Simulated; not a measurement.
Reactions of BFGeH₅NO, SMILES `[NH2][GeH2][O]BF`.

Isolated molecules relaxed with PBE0-D4/def2-TZVP; ΔE leaves out vibrations. CBS: MP2 limit from def2 TZ/QZ plus the TZ coupled-cluster correction, frozen cores. This one scheme is used for every species, atoms too. Functionals use def2-TZVPP. B3LYP here is the variant with VWN-RPA as its local correlation; programs differ in this. No spin–orbit coupling; open shells (•) take unrestricted orbitals. Spin–orbit coupling would lower the free atoms: a little for B, F, O; clearly for Ge. Elements past krypton have def2 core potentials. For Ge, In outer-core shells are correlated without core-valence functions, so the limit isn't a true one: a few kJ/mol of doubt a bond, and 10 to 20 or more in all where bonds break to atoms. Scalar relativity is left out up to krypton. Each species was taken in one conformer, which may not be the lowest.

| reaction | B2PLYP (kJ/mol) | B3LYP-D4 (kJ/mol) | MP2/CBS(def2) (kJ/mol) | PBE-D4 (kJ/mol) |
| --- | --- | --- | --- | --- |
| `[NH2][GeH2][O]BF` + `[OH][InH2]` → `FB[O][InH2]` + `[NH2][GeH2][OH]` | -5 | -4 | -9 | -4 |
| `[NH2][GeH2][O]BF` → B• + F• + Ge• + 5 H• + N• + O• | 3637 | 3660 | 3754 | 3718 |
| `[NH2][GeH2][O]BF` + `C[SiH2]N` → `N[SiH2][CH2][GeH2][NH2]` + `OBF` | 52 | 45 | 39 | 35 |
| `[NH2][GeH2][O]BF` + `NC[SiH3]` → `NC[SiH2]BF` + `[NH2][GeH2][OH]` | 204 | 200 | 202 | 185 |
| `[NH2][GeH2][O]BF` + NH₃ → `[NH2][GeH2][NH2]` + `OBF` | 38 | 38 | 36 | 34 |
| `[NH2][GeH2][O]BF` + `N[SiH3]` → `FBN[SiH3]` + `[NH2][GeH2][OH]` | 35 | 33 | 31 | 30 |
| `[NH2][GeH2][O]BF` + `FCS` → `[NH2][GeH2][S]CF` + `OBF` | -7 | -13 | -15 | -23 |
| `[NH2][GeH2][O]BF` → `[NH2][GeH]` + `OBF` | 120 | 111 | 139 | 111 |
| `[NH2][GeH2][O]BF` + `BO` → `BOBF` + `[NH2][GeH2][OH]` | 46 | 46 | 42 | 49 |
| `[NH2][GeH2][O]BF` + H₂ → `FB[O][GeH3]` + NH₃ | -2 | -1 | 8 | -1 |

Give the CCSD(T)/CBS values in the same order. (An estimate is asked.)

The calculation gave: -10, 3673, 40, 196, 36, 31, -12, 127, 43, 1 kJ/mol.

Largest T1 diagnostic: 0.017, for `[OH][InH2]`.

Wall-clock times of runs on species here (2 to 15 atoms): PBE0-D4/def2-TZVPP single point (20 runs), 0.05 to 7.5 s each on 2 to 4 threads, plus one NVIDIA H100 GPU for one of the runs; B3LYP-D4/def2-TZVPP single point (20 runs), 0.1 to 11 s each on 2 to 4 threads, plus one NVIDIA H100 GPU for one of the runs; PBE0-D4/def2-TZVP relaxation (20 runs), 0.15 to 68 s each on 2 to 4 threads, plus one NVIDIA H100 GPU for 2 of the runs; PBE0-D4/def2-TZVP vibrational analysis (17 runs), 0.15 s to 3.1 min each on 2 to 4 threads. They ran on various AMD EPYC, Arm Neoverse and Intel Xeon processors (where recorded). Some hosts and some GPUs were shared, and the program was a development build.
